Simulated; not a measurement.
Saddle point of CH$_{9}$NOSi, singlet (CH₇NSi ([CH3][NH][SiH3]) + H₂O → SiH₄O ([OH][SiH3]) + CH₅N ([CH3][NH2]); bonds formed: Si1–O8, N2–H7; bonds broken: Si1–N2, H7–O8), PBE0-D4/def2-TZVP structure:

Si1  (-0.160, 0.229, 1.237)
N2  (0.125, -0.568, -0.428)
C3  (-0.805, -0.196, -1.490)
H4  (-0.558, 1.656, 1.181)
H5  (0.568, -0.338, 2.405)
H6  (-1.521, -0.415, 1.465)
H7  (1.194, 0.028, -0.295)
O8  (1.664, 0.855, 0.529)
H9  (0.191, -1.577, -0.344)
H10  (-0.752, 0.883, -1.645)
H11  (-1.834, -0.454, -1.227)
H12  (-0.542, -0.690, -2.427)
H13  (2.430, 0.587, 1.039)
(Å)

Energies are electronic, without zero-point energy. Barriers and step energies count from the start structure reached by relaxing down the imaginary mode; all methods use the PBE0-D4 structures, on which another method's saddle can fall below an end. Computed with an electronic-structure code (basis: def2-TZVPP, with def2-QZVPP for the basis limit); correlated methods freeze the cores. B3LYP uses VWN-RPA correlation. Extrapolation: Hartree–Fock as exp(−7.88 √X), correlation as X^−2.97.

```
      method  barrier (eV)  step energy (eV)
       SPW92         0.490            -0.538
      PBE-D4         0.807            -0.387
     BLYP-D4         0.969            -0.327
   r2SCAN-D4         0.884            -0.457
      B97M-V             ?            -0.502
     PBE0-D4         0.927            -0.406
    B3LYP-D4             ?            -0.351
  r2SCAN0-D4         0.970            -0.457
    BHLYP-D4         1.184            -0.386
CAM-B3LYP-D4         1.036            -0.385
     wB97X-V         1.015            -0.418
     wB97M-V         0.991            -0.441
      B2PLYP         1.071            -0.364
    PBE-QIDH         0.996            -0.430
  RPA on PBE         1.057            -0.387
          HF         1.618            -0.288
         MP2             ?            -0.407
        CCSD         1.153            -0.391
     CCSD(T)         1.065            -0.403
```

(1) Fill in the withheld barriers. (An estimate is asked for; the value comes from the calculation.)

The T1 diagnostic stays at or below 0.011.

Answers

(1) By the calculation: MP2 0.999; B97M-V 1.031; B3LYP-D4 1.048 eV. Each is the energy of the saddle less that of the start structure, by the same method.

For comparison, the barrier by CCSD(T) at an estimated basis limit (MP2 extrapolated from triple and quadruple zeta, plus CCSD(T) − MP2 in triple zeta) is 1.067 eV.

The step is the kind of ligand exchange by which a precursor binds to a hydroxyl group, or is hydrolysed, in atomic layer deposition of oxides.

Labels in which every atom is bracketed show which atoms are joined, not bond orders.

For scale, one of the runs: CCSD(T)/def2-TZVPP, 261 basis functions, launched by `dft run in.yaml --threads 4 --pin off --events-out ev --progress --plain --max-ram 9574MiB`. Time: 3.1 min of wall clock on 4 CPU threads of an Intel Xeon; the host was shared. Peak host memory: 6.3 GiB.
